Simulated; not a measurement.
**Nudged elastic band run: C$_{3}$H$_{7}$FSSn**

Input file:

```yaml
crystal:
  periodic: [false, false, false]
  atoms:
    - { symbol: C, position_ang: [-0.171931, -1.051364, 2.180036] }
    - { symbol: S, position_ang: [-0.158232, -1.515161, 0.399323] }
    - { symbol: C, position_ang: [0.838137, -0.213629, -0.245079] }
    - { symbol: C, position_ang: [0.882038, 0.141384, -1.566833] }
    - { symbol: Sn, position_ang: [-1.199528, 1.887116, -0.752647] }
    - { symbol: F, position_ang: [-2.335259, 0.395409, -1.458279] }
    - { symbol: H, position_ang: [-0.725797, -1.850436, 2.70615] }
    - { symbol: H, position_ang: [-0.695168, -0.086868, 2.32478] }
    - { symbol: H, position_ang: [0.857407, -0.996244, 2.584422] }
    - { symbol: H, position_ang: [1.510928, 0.273338, 0.482068] }
    - { symbol: H, position_ang: [1.637703, 0.854224, -1.924346] }
    - { symbol: H, position_ang: [0.230223, -0.335246, -2.313084] }
    - { symbol: H, position_ang: [-0.650121, 2.462678, -2.401511] }
basis:
  gaussian: { orbitals: def2-SVP }
hamiltonian:
  xc: blyp
  dispersion: d4
neb:
  order_check: false
  images: 7
  f_tol: 0.03
  max_iterations: 60
  initial_path: idpp
  final_atoms:
    - { symbol: C, position_ang: [-0.23319778, -1.03114826, 2.18012912] }
    - { symbol: S, position_ang: [-0.30529337, -1.49384237, 0.40086006] }
    - { symbol: C, position_ang: [0.80743355, -0.30409913, -0.26780157] }
    - { symbol: C, position_ang: [0.85424126, 0.04822917, -1.59016895] }
    - { symbol: Sn, position_ang: [-1.00237468, 2.00671098, -0.71341715] }
    - { symbol: F, position_ang: [-2.31488927, 0.65275802, -1.38996486] }
    - { symbol: H, position_ang: [0.8049516, -1.07995364, 2.56219335] }
    - { symbol: H, position_ang: [-0.85308578, -1.77060614, 2.71970352] }
    - { symbol: H, position_ang: [-0.65283525, -0.01868152, 2.33403463] }
    - { symbol: H, position_ang: [1.54752285, 0.10460192, 0.44191833] }
    - { symbol: H, position_ang: [1.67244456, 0.67641021, -1.9683821] }
    - { symbol: H, position_ang: [0.13420331, -0.35229775, -2.31827421] }
    - { symbol: H, position_ang: [-0.438721, 2.5271195, -2.37583016] }
```

Launched with:

```bash
$ dft run input.yaml --threads 2 --pin off --max-ram 3072MiB --backend cpu --events-out ev --progress --plain --runs-dir out
```

Output, in part (warnings, iteration lines, the closing report on the highest movable image, with atoms numbered from 0):

```
NEB end point (image 0): max|allowed force component| = 1.210e-2 eV/Å (the criterion of neb.relax_end_points is 1.000e-2)
NEB end point (image 8): max|allowed force component| = 9.511e-3 eV/Å (the criterion of neb.relax_end_points is 1.000e-2)
NEB iter   1: max|band force component| = 7.517e-1 eV/Å  barrier→ = 0.1718 eV  barrier← = 0.1718 eV  Δτ_max = 0.1412 Å  (288 SCF iters)
NEB iter   2: max|band force component| = 2.772e-1 eV/Å  barrier→ = 0.0714 eV  barrier← = 0.0715 eV  CI = image 4  Δτ_max = 0.0950 Å  (224 SCF iters)
NEB iter   3: max|band force component| = 3.475e-1 eV/Å  barrier→ = 0.0783 eV  barrier← = 0.0783 eV  CI = image 4  Δτ_max = 0.0490 Å  (222 SCF iters)
NEB iter   4: max|band force component| = 1.056e-1 eV/Å  barrier→ = 0.0609 eV  barrier← = 0.0609 eV  CI = image 4  Δτ_max = 0.0137 Å  (226 SCF iters)
NEB iter   5: max|band force component| = 6.478e-2 eV/Å  barrier→ = 0.0602 eV  barrier← = 0.0602 eV  CI = image 4  Δτ_max = 0.0635 Å  (230 SCF iters)
NEB iter   6: max|band force component| = 6.140e-2 eV/Å  barrier→ = 0.0590 eV  barrier← = 0.0590 eV  CI = image 4  Δτ_max = 0.0586 Å  (232 SCF iters)
NEB iter   7: max|band force component| = 8.830e-2 eV/Å  barrier→ = 0.0585 eV  barrier← = 0.0585 eV  CI = image 4  Δτ_max = 0.0293 Å  (231 SCF iters)
NEB iter   8: max|band force component| = 9.461e-2 eV/Å  barrier→ = 0.0577 eV  barrier← = 0.0577 eV  CI = image 4  Δτ_max = 0.0147 Å  (223 SCF iters)
NEB iter   9: max|band force component| = 8.734e-2 eV/Å  barrier→ = 0.0574 eV  barrier← = 0.0574 eV  CI = image 4  Δτ_max = 0.0146 Å  (225 SCF iters)
NEB iter  10: max|band force component| = 7.336e-2 eV/Å  barrier→ = 0.0570 eV  barrier← = 0.0571 eV  CI = image 4  Δτ_max = 0.0293 Å  (225 SCF iters)
NEB iter  11: max|band force component| = 3.727e-2 eV/Å  barrier→ = 0.0565 eV  barrier← = 0.0565 eV  CI = image 4  Δτ_max = 0.0434 Å  (233 SCF iters)
NEB iter  12: max|band force component| = 4.721e-2 eV/Å  barrier→ = 0.0560 eV  barrier← = 0.0560 eV  CI = image 4  Δτ_max = 0.0218 Å  (232 SCF iters)
NEB iter  13: max|band force component| = 5.252e-2 eV/Å  barrier→ = 0.0558 eV  barrier← = 0.0558 eV  CI = image 4  Δτ_max = 0.0109 Å  (232 SCF iters)
NEB iter  14: max|band force component| = 3.537e-2 eV/Å  barrier→ = 0.0557 eV  barrier← = 0.0557 eV  CI = image 4  Δτ_max = 0.0109 Å  (225 SCF iters)
NEB iter  15: max|band force component| = 2.569e-2 eV/Å  barrier→ = 0.0556 eV  barrier← = 0.0556 eV  CI = image 4  Δτ_max = 0.0000 Å  (446 SCF iters)
Total energy: -22597.89097274 eV, -830.4571758475 hartree
Atom 0 at    -0.460078    -1.077992     2.229687 Å, force    -0.000168     0.003161     0.008565 eV/Å
Atom 1 at    -0.664601    -1.277365     0.404955 Å, force    -0.001478     0.001226    -0.003821 eV/Å
Atom 2 at     0.712562    -0.379770    -0.206737 Å, force     0.013464     0.006533     0.000398 eV/Å
Atom 3 at     0.889592    -0.045022    -1.523108 Å, force    -0.012745    -0.006342    -0.002408 eV/Å
Atom 4 at    -0.574080     2.279413    -0.944232 Å, force     0.000439    -0.001405    -0.008988 eV/Å
Atom 5 at    -2.091931     1.072984    -1.460262 Å, force    -0.002245    -0.000351     0.006197 eV/Å
Atom 6 at    -0.271899    -2.062419     2.697792 Å, force    -0.000039     0.000053    -0.002815 eV/Å
Atom 7 at    -1.388121    -0.641174     2.643267 Å, force     0.001212    -0.001967    -0.002051 eV/Å
Atom 8 at     0.383160    -0.396428     2.444754 Å, force    -0.001411    -0.003617    -0.001806 eV/Å
Atom 9 at     1.480081    -0.113680     0.539647 Å, force    -0.003881    -0.001277     0.002284 eV/Å
Atom 10 at     1.836999     0.401856    -1.855203 Å, force     0.002353     0.000864     0.003075 eV/Å
Atom 11 at     0.154318    -0.319759    -2.292586 Å, force     0.003201     0.001915     0.000049 eV/Å
Atom 12 at     0.014398     2.524556    -2.662974 Å, force     0.001298     0.001207     0.001320 eV/Å
Dipole moment:     0.593437    -0.213724     0.723703 e Å
```

The run converged. A vibrational analysis at the climbing image gives one clearly imaginary mode, 141i cm⁻¹: a first-order saddle point.

Final band (atoms are numbered from 1 in the order of the input):

```tsv
image	path coordinate (Å)	energy (kcal/mol)	dihedral H9–C1–S2–C3 (°)
0	0.00	0.0	-58
1	0.45	0.1	-45
2	0.90	0.6	-30
3	1.35	1.1	-13
4	1.80	1.3	5
5	2.37	0.9	28
6	2.95	0.4	48
7	3.52	0.1	61
8	4.10	0.0	65
```

The run took 6.1 min on 2 threads of Arm Neoverse V1 (shared host), peak memory 0.18 GiB.
